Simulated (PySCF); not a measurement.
Ge(F)2(Br)(OH) (BrF₂GeHO), SMILES [OH][Ge]([F])([F])[Br]. Atoms are numbered in the order given.

```xyz
6

O      1.6351    -1.2555     0.0000
Ge     0.0054    -0.6502     0.0000
F     -0.8567    -1.2632     1.3540
F     -0.8567    -1.2632    -1.3540
Br     0.0140     1.5945     0.0000
H      1.6776    -2.2205     0.0000
```

Geometry optimised at PBE0-D3(BJ)/def2-SVP. The structure was generated by enumeration, and PubChem lists no compound with its InChIKey, so it may never have been made. One conformer was computed; it need not be the lowest.

Method: PBE/def2-TZVP (PySCF).

Atomic charges (e):

```
atom  Mulliken  meta-Löwdin    IAO  Löwdin
----  --------  -----------  -----  ------
O1       -0.46        -0.68  -0.72   -0.17
Ge2       0.93         1.41   1.46   -0.05
F3       -0.30        -0.46  -0.48   -0.08
F4       -0.30        -0.46  -0.48   -0.08
Br5      -0.20        -0.17  -0.16    0.21
H6        0.32         0.36   0.38    0.18
```
